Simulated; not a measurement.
Species: Rf V. Configuration: [Rn] 5f14.

All-electron calculation, non-relativistic Kohn-Sham, exchange-only LDA, spin-polarised, spherical densities, point nucleus; relativity is left out, which matters for an element this heavy. Program: a radial shooting solver on a logarithmic mesh with Libxc functionals.

Energy parts (hartree):
part                   energy
total             -34316.3204
kinetic            34316.3204
electron-nucleus  -81329.3160
Hartree            13205.9370
exchange            -509.2617

Orbitals (lengths in bohr, moments of r in powers of bohr; <r^-3> diverges for s and p1/2; r(90%) holds 90 % of the orbital's charge):
orbital  occ.  eigenvalue (hartree)      <r^2>  <r^-3>      <r>  r(90%)
1s          2             -4760.919  0.0002821       -  0.01453  0.0258
2s          2             -847.5310   0.004291       -  0.06054  0.0926
2p          6             -823.6078   0.003139   41250  0.05097  0.0821
3s          2             -223.1261    0.02538       -   0.1493   0.217
3p          6             -211.0545    0.02300    9588   0.1411   0.209
3d         10             -188.4205    0.01719    1769   0.1217   0.187
4s          2             -60.75925     0.1093       -   0.3120   0.443
4p          6             -54.93720     0.1083    2627   0.3095   0.444
4d         10             -43.99344     0.1042   453.0   0.3017   0.443
4f         14             -28.62266    0.09139   124.7   0.2814   0.428
5s          2             -14.51873     0.4335       -   0.6231   0.876
5p          6             -12.08415     0.4630   696.0   0.6425   0.911
5d         10              -7.71843     0.5448   103.7   0.6932    1.00
5f         14              -2.41132     0.9127   18.06   0.8782    1.36
6s          2              -3.09623      2.133       -    1.384    1.96
6p          6              -2.38935      2.605   110.1    1.527    2.18

The highest occupied level is 6p at -65.018 eV. The electron density at the nucleus is 8.143e+05 e/bohr^3. Virial ratio -V/T = 2.00000. The density falls to 0.001 e/bohr^3 at r = 3.15 bohr. Summed over all electrons, <r^2> = 45.35 bohr^2, which gives a Langevin (diamagnetic) susceptibility term of -35.9 x 10^-6 cm^3/mol.

Run time: the run behind this took 0.35 s (wall time) on one thread (processor not recorded).
